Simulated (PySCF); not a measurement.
H2ISi, charge +1, singlet, at a GFN2-xTB geometry (a state made from the parent by changing its charge) (core potentials on I). Base run: PBE0/def2-SVP (PySCF).

PySCF was given this input:
```python
from pyscf import gto, scf, dft

mol = gto.Mole()
mol.atom = '''
    Si   -1.820006    0.046321   -0.023827
    I     0.575991   -0.014659    0.007541
    H    -2.491466    1.336256   -0.022969
    H    -2.555951   -1.207794   -0.043112
'''
mol.basis = 'def2-svp'
mol.ecp = {'I': 'def2-svp'}
mol.charge = 1
mol.spin = 0
mol.verbose = 4
mol.build()

mf = dft.RKS(mol)
mf.xc = 'pbe0'
mf.kernel()
```

Variants of this job, named by their change:

```
change                                                                            ΔE vs base (mEh)  SCF cycles        outcome
--------------------------------------------------------------------------------  ----------------  ----------  -------------
base                                                                                         0.000          11      converged
solver = newton; init_guess = 1e                                                             0.000           -      converged
diis = off; damp = 0.6 (with mf.diis_start_cycle = 200; with mf.max_cycle = 150)             0.000          20      converged
init_guess = mod_huckel                                                                      0.000          10      converged
conv_tol_grad = 1e-3                                                                         0.000          11      converged
solver = newton                                                                              0.000           -      converged
diis = off (with mf.max_cycle = 100)                                                             -         100  not converged
conv_tol = 1e-12                                                                             0.000          15      converged
damp = 0.5; diis_start_cycle = 5                                                             0.000          11      converged
diis = off; damp = 0.3 (with mf.diis_start_cycle = 200; with mf.max_cycle = 150)             0.000         118      converged
level_shift = 0.3 (with mf.max_cycle = 100)                                                  0.000          22      converged
diis_space = 2                                                                               0.000          22      converged
conv_tol = 1e-4                                                                              0.001           8      converged
```
